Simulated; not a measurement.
**Abstraction of Cl: SbCl3 + CHF2 → SbCl2 + CHClF2**

Species: SbCl3 (antimony trichloride) `[Cl][Sb]([Cl])[Cl]`, singlet; CHF2 `F[CH]F`, doublet; SbCl2 `[Cl][Sb][Cl]`, doublet; CHClF2 (difluorochloromethane) `FC(F)Cl`, singlet. A radical takes Cl: the energy is the difference in strength between the Sb–Cl bond broken and the C–Cl bond made.

Shapes, held fixed at every level: PBE0-D4/def2-TZVP. Programs: an electronic-structure code. The zero-point and thermal change to 298 K, harmonic and unscaled (PBE0-D4/def2-TZVP), is +4.8 kJ/mol.

```
               level                    kind  ΔH(298 K) (kJ/mol)  less CCSD(T)/def2-TZVPP
r2SCAN-D4/def2-TZVPP                meta-GGA               -18.4                    +17.4
 B3LYP-D4/def2-TZVPP           global hybrid               -18.8                    +17.0
  PBE0-D4/def2-TZVPP           global hybrid               -26.2                     +9.6
  wB97X-V/def2-TZVPP  range-separated hybrid               -30.3                     +5.5
   B2PLYP/def2-TZVPP           double hybrid               -27.2                     +8.6
        MP2/def2-SVP     perturbation theory               -46.5                    -10.7
      MP2/def2-TZVPP     perturbation theory               -33.4                     +2.4
  CCSD(T)/def2-TZVPP   coupled cluster or CI               -35.8                      0.0
```

The highest level, CCSD(T)/def2-TZVPP, gives ΔH(298 K) = -35.8 kJ/mol; the levels span -46.5 to -18.4. The column of differences is taken from that level and isn't an error. No measured value is set beside it here. Open shells run unrestricted unless RO is named. For atoms past krypton def2 sets carry core potentials with scalar relativity. Correlated rows may include outer-core shells of Sb, which these sets cover unevenly.

Run times: 32 timed runs behind this (inputs of 3 to 5 atoms) needed 0.95 to 58 s of wall time each (median 5.1 s), on 2 threads (processor not recorded). For example: CCSD(T)/def2-SVP single point (4 runs), 0.95 to 3.3 s each; B3LYP-D4/def2-TZVPP single point (4 runs), 1.6 to 7 s each; wB97X-V/def2-TZVPP single point (4 runs), 4.6 to 14 s each; PBE0-D4/def2-TZVP vibrational analysis (4 runs), 28 to 58 s each. The times give a sense of scale, and aren't a controlled comparison. The program was a development build.
